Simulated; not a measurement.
Effect of the nuclear size on the hassium ion Hs2+, [Rn] 5f14 6d5 7s1. Method: Dirac Kohn-Sham, exchange-only LDA, spin-unpolarised, spherical densities, finite nucleus; open shells fill j = l - 1/2 first; Fermi nuclear charge, rms radius 5.97 fm; computed with a radial shooting solver on a logarithmic mesh with Libxc functionals. The rms radius is varied about that value; shifts are against it.

rms radius (fm),total energy shift (eV),density at nucleus (e/bohr^3),1s1/2 shift (meV),2s1/2 shift (meV),6s1/2 shift (meV),6p1/2 shift (meV),7s1/2 shift (meV),6d5/2 shift (meV),7p1/2 (empty) shift (meV)
5.0358,-518,2.824e+07,-188000,-38200,-171,-17.9,-22.4,4.84,-0.839
5.6265,-191,2.572e+07,-69400,-14100,-62.8,-6.62,-8.26,1.78,-0.312
5.9666,0,2.448e+07,0.000,0.000,0.000,0.000,0.000,0.000,0.000
6.3365,210,2.327e+07,76300,15500,68.9,7.30,9.06,-1.96,0.346
7.1957,705,2.09e+07,256000,51900,231,24.6,30.4,-6.58,1.18

Slopes of the eigenvalues against <r^2> in GHz/fm^2, as finite differences over the two radii next to the reference (eigenvalue slopes, not the field-shift constants of lines): 1s1/2 4150000, 2s1/2 841000, 6s1/2 3750, 6p1/2 396, 7s1/2 493, 6d5/2 -107, 7p1/2 (empty) 18.7.

Cost: 5 timed runs behind this took 0.28 s of wall time each, on one thread (processor not recorded).
